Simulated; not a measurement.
A set of 12 reactions (isomerisation), with CCSD(T)/CBS values in kJ/mol:

```json
{"reaction": "`CC(=O)CC(C)C` → `C=COCCCC`", "ΔE": "101.9"}
{"reaction": "`[CH3][Zr]12345678([OH])([C@H]9[C@@H]1[C@@H]2[C@@H]3[C@H]94)[C@H]1[C@@H]5[C@@H]6[C@@H]7[C@H]18` → `C[O][ZrH]12345678([C@H]9[C@@H]1[C@@H]2[C@@H]3[C@H]94)[C@H]1[C@@H]5[C@@H]6[C@@H]7[C@H]18`", "ΔE": "66.8"}
{"reaction": "`CC(=O)CC(C)C` → `OC1CCCCC1`", "ΔE": "-15.9"}
{"reaction": "`CC1=C=NC=N1` → `c1cncnc1`", "ΔE": "-380.3"}
{"reaction": "`FC[CH2][SnH3]` → `C[CH2][SnH2][F]`", "ΔE": "-141.0"}
{"reaction": "`CC1=C=NC=N1` → `N#CCCC#N`", "ΔE": "-350.5"}
{"reaction": "`CC(C)(C)[SiH3]` → `C[Si](C)(C)C`", "ΔE": "-138.2"}
{"reaction": "`CC(=O)CC(C)C` → `CCCCC(C)=O`", "ΔE": "5.1"}
{"reaction": "`CC1=C=NC=N1` → `c1cnccn1`", "ΔE": "-361.4"}
{"reaction": "`CC(=O)CC(C)C` → `CCCC(=O)CC`", "ΔE": "9.6"}
{"reaction": "`CC(=O)CC(C)C` → `CCC(=O)C(C)C`", "ΔE": "3.3"}
{"reaction": "`CC1=C=NC=N1` → `c1ccnnc1`", "ΔE": "-285.6"}
```

Computed with an electronic-structure code on PBE0-D4/def2-TZVP structures; ΔE is electronic, products minus reactants. CCSD(T)/CBS is the MP2 limit (def2-TZVPP, def2-QZVPP) plus CCSD(T) − MP2 in def2-TZVPP, frozen cores. Functionals use def2-TZVPP. B3LYP here is the variant with VWN-RPA as its local correlation; programs differ in this. Elements past krypton have def2 core potentials. For Sn, Zr outer-core shells are correlated without core-valence functions, which leaves a few kJ/mol of doubt a bond. One conformer a species, not always the lowest.

(1) Give the mean, mean absolute and largest difference (level minus CCSD(T)/CBS, kJ/mol) for: PBE-D4, r2SCAN-D4, B3LYP-D4, ωB97X-V, PBE, r2SCAN, B3LYP, HF/def2-TZVPP, MP2/def2-TZVPP, CCSD/def2-TZVPP, CCSD(T)/def2-TZVPP, MP2/def2-QZVPP, SCS-MP2/def2-QZVPP, CCSD/CBS(def2). (Estimate.)

The largest T1 diagnostic in the set is 0.024, for `CC1=C=NC=N1` (customary mark 0.02).

CCSD(T)/CBS is a level of theory with its own doubt, and the functionals carry their triple-zeta basis error, so these figures describe this set and don't rank the functionals.

Answers

(1) The program gave:
```json
{"level": "PBE-D4", "mean": "12.5", "mean absolute": "15.0", "largest": "71.0"}
{"level": "r2SCAN-D4", "mean": "6.8", "mean absolute": "9.2", "largest": "49.5"}
{"level": "B3LYP-D4", "mean": "-1.7", "mean absolute": "8.0", "largest": "18.5"}
{"level": "ωB97X-V", "mean": "0.0", "mean absolute": "4.4", "largest": "10.8"}
{"level": "PBE", "mean": "12.6", "mean absolute": "16.9", "largest": "68.8"}
{"level": "r2SCAN", "mean": "6.8", "mean absolute": "9.5", "largest": "49.2"}
{"level": "B3LYP", "mean": "-1.4", "mean absolute": "8.4", "largest": "25.1"}
{"level": "HF/def2-TZVPP", "mean": "-20.9", "mean absolute": "26.8", "largest": "-87.1"}
{"level": "MP2/def2-TZVPP", "mean": "0.8", "mean absolute": "2.9", "largest": "7.0"}
{"level": "CCSD/def2-TZVPP", "mean": "-5.3", "mean absolute": "8.3", "largest": "-36.0"}
{"level": "CCSD(T)/def2-TZVPP", "mean": "0.3", "mean absolute": "3.3", "largest": "-11.7"}
{"level": "MP2/def2-QZVPP", "mean": "0.7", "mean absolute": "2.7", "largest": "7.9"}
{"level": "SCS-MP2/def2-QZVPP", "mean": "-2.9", "mean absolute": "4.8", "largest": "-29.4"}
{"level": "CCSD/CBS(def2)", "mean": "-5.6", "mean absolute": "5.7", "largest": "-24.3"}
```

Wall-clock times of runs on species here (10 to 27 atoms): PBE0-D4/def2-TZVPP single point (17 runs), 0.95 to 14 s each on 2 to 11 threads, plus one NVIDIA H100 GPU for 9 of the runs; r2SCAN-D4/def2-TZVPP single point (17 runs), 1.4 to 15 s each on 2 to 11 threads, plus one NVIDIA H100 GPU for 9 of the runs; B3LYP-D4/def2-TZVPP single point (17 runs), 1.5 to 12 s each on 2 to 11 threads, plus one NVIDIA H100 GPU for 9 of the runs; MP2/def2-QZVPP single point (17 runs), 4.3 to 29 s each on 2 to 11 threads, plus one NVIDIA H100 GPU for 9 of the runs; PBE0-D4/def2-TZVP relaxation (17 runs), 8.5 to 95 s each on 2 to 11 threads, plus one NVIDIA H100 GPU for 9 of the runs; PBE0-D4/def2-TZVP vibrational analysis (7 runs), 63 s to 2.7 min each on 4 threads. They ran on various AMD EPYC, Arm Neoverse and Intel Xeon processors (where recorded). Some hosts and some GPUs were shared, so the times are rough. The program was a development build.
